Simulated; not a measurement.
Reactions of H6NPSi (`N[SiH2]P`).

Computed with an electronic-structure code on PBE0-D4/def2-TZVP structures; ΔE is electronic, products minus reactants. CCSD(T)/CBS is the MP2 limit (def2-TZVPP, def2-QZVPP) plus CCSD(T) − MP2 in def2-TZVPP, frozen cores. This one scheme is used for every species. Functionals use def2-TZVPP. Elements past krypton have def2 core potentials. For Se, Sn outer-core shells are correlated without core-valence functions, which leaves a few kJ/mol of doubt a bond. Scalar relativity is left out up to krypton. Each species was taken in one conformer, which may not be the lowest.

```csv
reaction,CCSD(T)/CBS(def2) (kJ/mol)
`N[SiH2]P` + H₂ → `[SiH3]P` + NH₃,21
`N[SiH2]P` + `OCO` → `N[SiH2]OCO` + PH₃,-87
`N[SiH2]P` + PH₃ → `PP` + `N[SiH3]`,19
`N[SiH2]P` + H–F → `F[SiH2]P` + NH₃,?
`N[SiH2]P` + `N#[C][SnH2][F]` → `N#C[SiH2]P` + `[NH2][SnH2][F]`,13
`N[SiH2]P` + `C#CCOCC` → `C#C[SiH2]P` + `CCOCN`,26
`N[SiH2]P` + `C[SeH]` → `N[SiH2]C[SeH]` + PH₃,?
`N[SiH2]P` + `N[SiH](F)S` → `N[SiH2]S[SiH](N)F` + PH₃,-59
`N[SiH2]P` + `O[SiH2]O` → `O[SiH2]OP` + `N[SiH3]`,?
`N[SiH2]P` + `OB(F)F` → `FB(F)OP` + `N[SiH3]`,50
```

(1) Fill in the missing values. (An estimate is asked.)

Largest T1 diagnostic: 0.014, for `N#[C][SnH2][F]`.

## Answers

(1) Computed: `N[SiH2]P` + H–F → `F[SiH2]P` + NH₃: -84.4 kJ/mol; `N[SiH2]P` + `C[SeH]` → `N[SiH2]C[SeH]` + PH₃: +8.2 kJ/mol; `N[SiH2]P` + `O[SiH2]O` → `O[SiH2]OP` + `N[SiH3]`: +35.8 kJ/mol.

Wall times of runs on species here (2 to 14 atoms): PBE0-D4/def2-TZVPP single point (25 runs), 0.05 to 4.2 s each on 2 to 4 threads, plus one NVIDIA H100 GPU for one of the runs; PBE0-D4/def2-TZVP vibrational analysis (19 runs), 0.15 s to 3.2 min each on 2 to 4 threads. They ran on various AMD EPYC, Arm Neoverse and Intel Xeon processors (where recorded). Some hosts and some GPUs were shared with other jobs. The program was a development build.
